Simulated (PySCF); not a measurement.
CH6BClOSi, SMILES CB(Cl)O[SiH3]. Atoms are numbered in the order given.

```xyz
11

B     -0.0422     0.4683     0.4079
Cl     0.9577     1.9448     0.2815
C     -1.0584     0.3540     1.5961
H     -1.6397    -0.5799     1.6029
H     -1.7605     1.2042     1.5736
H     -0.5229     0.4404     2.5565
O      0.1542    -0.4624    -0.5483
Si    -0.3874    -1.9757    -1.0184
H     -1.4767    -2.4556    -0.1182
H      0.7657    -2.9131    -0.9614
H     -0.8949    -1.8649    -2.4115
```

Coordinates come from a r2SCAN-D4/def2-SVP optimisation. The structure was generated by enumeration, and PubChem lists no compound with its InChIKey, so it may never have been made. One conformer was computed; it need not be the lowest.

Level of theory: PySCF with PBE/def2-TZVP.

ESP charges are fitted to the potential on shells at 1.4 to 2.0 van der Waals radii. Atomic charges (e):

| atom | meta-Löwdin | ESP fit | Löwdin | IAO | Mulliken |
|---|---|---|---|---|---|
| B1 | (withheld) | 0.53 | -1.12 | 0.33 | 0.21 |
| Cl2 | -0.12 | -0.22 | 0.53 | -0.12 | -0.17 |
| C3 | (withheld) | -0.58 | -0.28 | -0.61 | -0.43 |
| H4 | (withheld) | 0.15 | 0.14 | 0.15 | 0.12 |
| H5 | (withheld) | 0.15 | 0.16 | 0.18 | 0.15 |
| H6 | (withheld) | 0.14 | 0.16 | 0.18 | 0.15 |
| O7 | -0.53 | -0.39 | 0.29 | -0.57 | -0.20 |
| Si8 | 0.70 | 0.41 | 0.22 | 0.82 | 0.24 |
| H9 | -0.10 | -0.08 | -0.03 | -0.13 | -0.03 |
| H10 | -0.08 | -0.06 | -0.03 | -0.12 | -0.02 |
| H11 | -0.08 | -0.06 | -0.03 | -0.12 | -0.02 |

Q: Fill in the missing entries. (An estimate is asked for; the answer gives what the named calculation found.)

A: 
- B1, meta-Löwdin: 0.29
- C3, meta-Löwdin: -0.49
- H4, meta-Löwdin: 0.13
- H5, meta-Löwdin: 0.15
- H6, meta-Löwdin: 0.15

Computed Mayer and Wiberg (Löwdin basis) orders of the bonds:
```csv
bond,Mayer,Wiberg
B1–Cl2,1.28,2.06
B1–C3,1.04,1.36
C3–H4,0.95,0.86
C3–H5,0.94,0.85
C3–H6,0.93,0.85
B1–O7,1.32,1.93
O7–Si8,1.12,1.42
Si8–H9,0.94,0.95
Si8–H10,0.94,0.96
Si8–H11,0.94,0.96
```
